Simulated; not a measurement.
Geometry optimisation, DFT r2SCAN-D3(BJ), scalar-relativistic, plane waves, PAW.

Input:

```yaml
crystal:
  lattice:
    - [7.006796, 0.0, 0.0]
    - [0.0, 7.006796, 0.0]
    - [0.0, 0.0, 7.006796]
  atoms:
    - { symbol: O, position: [0.8080724, 0.3724319, 0.5121288] }
    - { symbol: H, position: [0.836444, 0.4942426, 0.4532616] }
    - { symbol: H, position: [0.8373419, 0.2800343, 0.4135685] }
    - { symbol: O, position: [0.6688582, 0.0539491, 0.638832] }
    - { symbol: H, position: [0.6526424, 0.1847769, 0.6804166] }
    - { symbol: H, position: [0.6682012, 0.0623895, 0.5008592] }
    - { symbol: O, position: [0.2845924, 0.5880211, 0.5221064] }
    - { symbol: H, position: [0.3389476, 0.7149553, 0.5156736] }
    - { symbol: H, position: [0.1936574, 0.585269, 0.4180323] }
    - { symbol: O, position: [0.596458, 0.5454827, 0.2671706] }
    - { symbol: H, position: [0.6096519, 0.5582156, 0.1301599] }
    - { symbol: H, position: [0.5346902, 0.6629335, 0.3058769] }
    - { symbol: O, position: [0.1503544, 0.0998733, 0.1551603] }
    - { symbol: H, position: [0.2455177, 0.1393676, 0.2473139] }
    - { symbol: H, position: [0.2191578, 0.0152775, 0.0702027] }
    - { symbol: O, position: [0.2766632, 0.5434823, 0.0627316] }
    - { symbol: H, position: [0.3125262, 0.6665764, 0.1144022] }
    - { symbol: H, position: [0.2221355, 0.5736131, -0.0606661] }
    - { symbol: O, position: [0.839821, 0.3969266, 0.8677019] }
    - { symbol: H, position: [0.8335001, 0.2591242, 0.8588311] }
    - { symbol: H, position: [0.9290322, 0.4197433, 0.9707985] }
    - { symbol: O, position: [0.8974807, 0.857831, 0.7972739] }
    - { symbol: H, position: [0.9669225, 0.8393316, 0.9153576] }
    - { symbol: H, position: [0.8893457, 0.7309459, 0.7430325] }
    - { symbol: O, position: [0.1760984, 0.3017481, 0.7870928] }
    - { symbol: H, position: [0.2212703, 0.4247863, 0.7431698] }
    - { symbol: H, position: [0.2593809, 0.2111333, 0.7241552] }
    - { symbol: O, position: [0.2660085, 0.9035218, 0.806197] }
    - { symbol: H, position: [0.1611473, 0.9934475, 0.8011335] }
    - { symbol: H, position: [0.3780489, 0.9834812, 0.818908] }
    - { symbol: Na, position: [0.6451369, 0.9543792, 0.1190209] }
    - { symbol: O, position: [0.5811283, 0.6809766, 0.6971302] }
    - { symbol: H, position: [0.6014257, 0.5894554, 0.8007486] }
basis:
  ecutwfc: 500.0
kpoints:
  mp_grid: { grid: [1, 1, 1] }
hamiltonian:
  xc: r2scan
  dispersion: d3bj
scf:
  occupations: { method: fermi_dirac, width: 0.05 }
  lower_state_search: "off"
relax:
  f_tol: 0.3
  max_steps: 15
  adjacent_minimum: "off"
```

Command:

```bash
$ dft run input.yaml --threads 1 --pin off --max-ram 3072MiB --backend cpu --events-out ev --progress --plain --runs-dir out
```

Task: Where does it end, and by what steps?

Result: The run was cut off at its time limit. Limits of this set-up: coarse k mesh. After 11 steps the energy has fallen by 9.401 eV; H6 moved furthest, 1.10 Å. Joined: O4–Na31, O28–Na31, Na31–O32.

```csv
step,energy less start (eV),largest force component (eV/Å),accepted
0,0.0000,1.675,yes
1,-1.7493,1.877,yes
2,-3.5517,2.736,yes
3,-5.1568,2.496,yes
4,-6.5843,3.433,yes
5,-7.4321,1.788,yes
6,-7.9380,1.005,yes
7,-8.3176,1.060,yes
8,-8.6596,1.145,yes
9,-8.9635,0.910,yes
10,-9.1835,0.901,yes
11,-9.4007,0.468,yes
```

```xyz
33
Lattice="7.0068 0.0000 0.0000 0.0000 7.0068 0.0000 0.0000 0.0000 7.0068" Properties=species:S:1:pos:R:3
O 5.755 2.643 3.416
H 5.390 3.360 2.864
H 6.377 2.167 2.834
O 4.167 0.862 4.789
H 4.690 1.451 4.192
H 4.243 -0.032 4.402
O 2.344 4.249 3.241
H 2.942 4.680 3.937
H 1.621 4.857 3.052
O 4.452 4.541 1.464
H 4.570 3.791 0.851
H 3.616 4.367 1.952
O 1.188 0.970 1.746
H 1.493 1.890 1.648
H 1.464 0.533 0.914
O 1.168 3.736 0.278
H 1.573 4.621 0.168
H 1.511 3.215 -0.501
O 5.668 2.452 6.932
H 5.823 2.194 6.011
H 6.522 2.860 7.184
O 6.416 5.738 5.788
H 6.814 4.938 6.169
H 5.579 5.424 5.318
O 1.681 2.240 5.123
H 1.744 2.856 4.367
H 2.456 1.661 5.018
O 2.056 6.346 6.464
H 1.254 6.519 5.938
H 2.669 5.866 5.817
Na 4.587 6.599 0.006
O 3.963 5.115 5.083
H 4.034 4.219 5.437
```

Time of the run: 7.4 min on 1 CPU thread of a shared host.
